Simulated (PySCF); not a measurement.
Method: TPSSh-D3(BJ)/def2-TZVP // TPSS-D3(BJ)/def2-SVP run with PySCF. Gas-phase values, no solvent. One relaxed conformer stands for a flexible species; it need not be the lowest. 

Reference species: [Mo(Cl)(NH2)5] (neutral, multiplicity 1).

```yaml
HOMO–LUMO gap: 2.83 eV
mean_distance_from_the_central_atom_to_its_bonded_neighbours: 2.061 Å
```

Changed species: [Mo(Cl)4(NH2)2] (2 of 6 Cl replaced by NH2; the reference has 5 of 6 Cl replaced by NH2).

Q: What does the change do to the HOMO–LUMO gap and mean distance from the central atom to its bonded neighbours?

A: the HOMO–LUMO gap drops by 0.57 eV, to 2.26 eV; the mean distance from the central atom to its bonded neighbours goes up by 0.154 Å, to 2.215 Å.
